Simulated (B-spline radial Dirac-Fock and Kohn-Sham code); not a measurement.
**K-line shifts caused by a second vacancy in Ds¹⁷⁺**

System: Ds¹⁷⁺, configuration 1s2 2s2 2p6 3s2 3p6 3d10 4s2 4p6 4d10 4f14 5s2 5p6 5d10 5f7 6s2 6p6 (tabulated as the ground configuration, which this calculation does not bear out).

Input of the calculation (task.json; shells as n, l, electrons):

```json
{"items": [{
  "Z": 110,
  "q": 17,
  "cfg": [[1, 0, 2], [2, 0, 2], [2, 1, 6], [3, 0, 2], [3, 1, 6], [3, 2, 10], [4, 0, 2], [4, 1, 6], [4, 2, 10], [4, 3, 14], [5, 0, 2], [5, 1, 6], [5, 2, 10], [5, 3, 7], [6, 0, 2], [6, 1, 6]],
  "A": 282,
  "rrms": 6.0522,
  "do": ["binding", "quiet", "double"]
}]}
```

Launch: `python xray_run.py task.json out`

These are calculated numbers from a radial finite-basis atomic code; the model is Dirac-Fock ΔSCF + Breit + QED. Each two-hole energy is an average over J within one jj subconfiguration, not an observable level; in light atoms, where LS coupling holds, the j-resolved values are not observed lines, and for a K spectator the Kα1 hypersatellite is nearly forbidden. Correlation energy is missing from these numbers.

Lines without a spectator: Kα2 (K-L2) 145935.9 eV, Kα1 (K-L3) 155589.5 eV, Kβ3 (K-M2) 172284.5 eV, Kβ1 (K-M3) 174625.0 eV. Shifts in eV with one spectator hole (a dash: not computed, or left out as unreliable):

```csv
spectator hole,Kα2,Kα1,Kβ3,Kβ1
K (1s),+2000.0,+2402.2,+2678.8,+2777.1
L2 (2p1/2),+322.4,+520.2,–,+799.3
L3 (2p3/2),+118.0,+173.4,+371.8,–
M2 (3p1/2),–,+95.2,+140.8,+172.5
M3 (3p3/2),+22.22,–,+74.2,+83.6
M4 (3d3/2),+4.20,+5.00,–,–
M5 (3d5/2),-2.05,+5.63,–,–
```
